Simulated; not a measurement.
`OC[SiH](F)CF`. The species carries charge 0 and has multiplicity 1.

```xyz
12

O     0.4760   -0.5520   -1.9339
C     1.0174   -0.7994   -0.6398
Si    0.3783    0.4672    0.5860
F     0.6759    1.9129   -0.0567
C    -1.4917    0.3273    0.7746
F    -1.7633   -0.8887    1.4035
H     0.7724    0.3148   -2.2245
H     0.6782   -1.7963   -0.3426
H     2.1154   -0.8389   -0.6573
H     1.0508    0.3898    1.9072
H    -1.9932    0.3306   -0.1983
H    -1.9163    1.1326    1.3819
```

(1) List the harmonic frequencies (cm⁻¹, unscaled) at PBE0-D4/def2-TZVP. (An estimate is asked.)

(2) Is this a minimum?

(3) Give the ideal-gas thermochemistry at 298.15 K and 1 bar (rigid rotor, harmonic oscillator; point group C1, symmetry number 1).

(4) And at 400, 500, 600, 800 and 1000 K?

(5) Rotational constants (cm⁻¹)?

## Answers

(1) Computed: 56, 91, 124, 140, 226, 304, 337, 405, 626, 657, 717, 798, 808, 888, 899, 1056, 1063, 1154, 1239, 1291, 1316, 1385, 1456, 1462, 2231, 3012, 3051, 3092, 3107, 3856.

(2) Yes, all 30 modes are real.

(3) Zero-point energy 220.4 kJ/mol; H(298) − E = 244.3 kJ/mol; entropy 374.7 J/(mol·K), of which translation 167.7, rotation 116.4, vibration 90.6; G(298) − E = 132.6 kJ/mol. Modes under 100 cm⁻¹ are hindered rotations or soft bends, so the harmonic entropy is rough.

(4) 
| T (K) | H − E (kJ/mol) | S (J/mol/K) | G − E (kJ/mol) |
| --- | --- | --- | --- |
| 400 | 257.9 | 413.7 | 92.4 |
| 500 | 273.4 | 448.4 | 49.2 |
| 600 | 290.8 | 479.9 | 2.8 |
| 800 | 329.5 | 535.4 | -98.9 |
| 1000 | 372.2 | 583.0 | -210.8 |

(5) 0.1111, 0.06825, 0.051.

Wall-clock times of runs on this molecule (12 atoms): PBE0-D4/def2-TZVP relaxation, 39 s; PBE0-D4/def2-TZVP vibrational analysis, 4.3 min. They ran on 4 threads of Intel Xeon Platinum 8488C (where recorded). Some hosts were shared, and the program was a development build.
